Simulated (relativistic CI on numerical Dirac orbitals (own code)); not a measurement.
One change at a time: Fl LXXXVII

Base calculation: Dirac-Coulomb-Breit CI, orbitals from a KLI potential per configuration, QED by a radiative potential, unscaled Slater integrals.

CI space (outside the closed core [Ne]): 3s2.3p6.3d10, 3s2.3p6.3d9.4s, 3s2.3p6.3d9.4p, 3s2.3p6.3d9.4d, 3s2.3p5.3d10.4s, 3s2.3p6.3d8.4s2, 3s2.3p6.3d9.4f, 3s2.3p6.3d8.4s.4p, 3s2.3p5.3d10.4p, 3s2.3p6.3d8.4s.4d, 3s2.3p6.3d9.5s, 3s2.3p6.3d8.4p2, 3s2.3p5.3d9.4s2, 3s2.3p5.3d10.4d, 3s2.3p6.3d9.5p, 3s2.3p6.3d8.4p.4d, 3s2.3p5.3d10.4f, 3s2.3p5.3d9.4s.4p, 3s2.3p6.3d9.5d, 3s.3p6.3d10.4s, 3s2.3p6.3d9.5f, 3s2.3p6.3d9.5g, 3s2.3p6.3d8.4d2, 3s2.3p5.3d9.4s.4d, 3s2.3p5.3d9.4p2, 3s2.3p4.3d10.4s2, 3s2.3p6.3d9.6s, 3s.3p6.3d10.4p, 3s.3p6.3d9.4s2, 3s2.3p5.3d10.5s, 3s2.3p6.3d9.6p, 3s2.3p5.3d9.4p.4d, 3s2.3p6.3d9.6d, 3s2.3p4.3d10.4s.4p, 3s2.3p5.3d10.5p, 3s.3p6.3d9.4s.4p. Levels of other configurations are missing.

The lowest level and the first level of each name with at least 55 % of one term (blank where a level has no safe partner in the second run):

```csv
Level,Base (eV),Shift (eV)
3s2.3p6.3d10 1S_0,0.00,0.00
3s2.3p6.3d9.4s 3D_3,4049.65,-1.41
3s2.3p6.3d9.4s 1D_2,4053.87,-1.31
3s2.3p6.3d9.4s 3D_1,4566.13,-1.64
3s2.3p6.3d9.4s 3D_2,4568.18,-1.73
3s2.3p6.3d9.4p 3F°_2,4773.24,-1.56
3s2.3p5.3d10.4s 3P°_2,5262.79,+1.23
3s2.3p5.3d10.4s 1P°_1,5268.69,+2.98
3s2.3p6.3d9.4p 3F°_4,5361.94,-1.51
3s2.3p6.3d9.4p 3D°_3,5371.73,-1.68
3s2.3p6.3d9.4p 1P°_1,5373.41,-5.93
3s2.3p6.3d9.4d 1P_1,5838.79,-1.16
3s2.3p6.3d9.4d 3G_5,5841.42,-1.93
3s2.3p6.3d9.4d 3D_3,5849.72,-1.79
3s2.3p6.3d9.4d 3F_4,5853.01,-1.99
3s2.3p6.3d9.4p 3P°_0,5874.04,-1.61
3s2.3p6.3d9.4d 3P_0,5905.44,+0.77
3s2.3p6.3d9.4f 3P°_0,6115.16,-2.36
3s2.3p6.3d9.4f 3P°_1,6122.61,-2.55
3s2.3p6.3d9.4d 3G_3,6163.75,-2.16
3s2.3p6.3d9.4d 3D_1,6164.17,-2.01
3s2.3p6.3d9.4d 3F_2,6175.53,-2.19
```

At this charge energies of transitions that change n are usually good to better than 1 %, and those within a shell (Δn = 0) to a few per cent.

One thing was changed in a second run, which moved the levels as shown. Which?
A. QED terms removed
B. configuration mixing switched off
C. Breit term removed

B. Configuration mixing switched off. Without mixing, levels that were pushed by configurations of the same parity and J return to their single-configuration places.

LS names give the leading component of a level, which can be under half, so a name can repeat, a term be missing and a line seem to break the LS rules.

Time and hardware: of two timed runs behind this, the shorter took 3.9 s of wall time and the longer 4 s, on one thread (processor not recorded).
